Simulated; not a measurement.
Calculated with an electronic-structure code (gas phase, PBE0-D4/def2-TZVP geometries, no zero-point term in ΔE). CBS: MP2 limit from def2 TZ/QZ plus the TZ coupled-cluster correction, frozen cores. This one scheme is used for every species. Functionals use def2-TZVPP. B3LYP here is the variant with VWN-RPA as its local correlation; programs differ in this. For Ge outer-core shells are correlated without core-valence functions, which leaves a few kJ/mol of doubt a bond. Scalar relativity is left out up to krypton.

Consider the formal exchange of groups at a Ge–C bond: `[GeH3][CH]1N=CO1` + `BC` → `C[BH][GeH3]` + `C1=NCO1`.

| level | ΔE (kJ/mol) | difference from CCSD(T)/CBS |
| --- | --- | --- |
| PBE-D4 | -18.3 | -6.7 |
| r2SCAN-D4 | -15.8 | -4.2 |
| PBE0-D4 | -18.3 | -6.7 |
| B3LYP-D4 | -11.7 | -0.1 |
| ωB97X-V | -12.1 | -0.5 |
| ωB97M-V | -10.9 | 0.7 |
| B2PLYP | -10.6 | 1.0 |
| PBE | -20.3 | -8.7 |
| r2SCAN | -16.3 | -4.7 |
| PBE0 | -20.0 | -8.4 |
| B3LYP | -15.0 | -3.4 |
| HF/def2-TZVPP | -13.4 | -1.8 |
| MP2/def2-TZVPP | -4.2 | 7.4 |
| SCS-MP2/def2-TZVPP | -5.0 | 6.6 |
| CCSD/def2-TZVPP | -12.4 | -0.8 |
| CCSD(T)/def2-TZVPP | -10.8 | 0.8 |
| HF/def2-QZVPP | -13.0 | -1.4 |
| MP2/def2-QZVPP | -4.5 | 7.1 |
| SCS-MP2/def2-QZVPP | -5.1 | 6.5 |
| HF/CBS(def2) | -13.0 | -1.4 |
| MP2/CBS(def2) | -4.9 | 6.7 |
| CCSD/CBS(def2) | -13.1 | -1.5 |
| CCSD(T)/CBS | -11.6 | 0 |

Largest T1 diagnostic among the species: 0.015.

The D4 term adds +3.2 kJ/mol with B3LYP and +1.7 kJ/mol with PBE0; it sums over pairs of atoms, weighted by their polarisabilities, and B3LYP, whose exchange is more repulsive, gets the larger term.

CCSD(T)/CBS has its own doubt, a few kJ/mol and more with outer-core shells, so smaller differences from it don't rank the levels.

Wall-clock times of runs on species here (7 to 10 atoms): PBE0-D4/def2-TZVPP single point (4 runs), 1.2 to 3.7 s each on 2 to 4 threads; wB97X-V/def2-TZVPP single point (4 runs), 2.9 to 11 s each on 2 to 4 threads; CCSD(T)/def2-QZVPP single point, 6.5 s on one NVIDIA H100 GPU, with 2 threads; PBE0-D4/def2-TZVP vibrational analysis (3 runs), 38 s to 2.3 min each on 2 threads. They ran on AMD EPYC 9R45 or Arm Neoverse V1 (where recorded). Some hosts and some GPUs were shared, and the program was a development build.
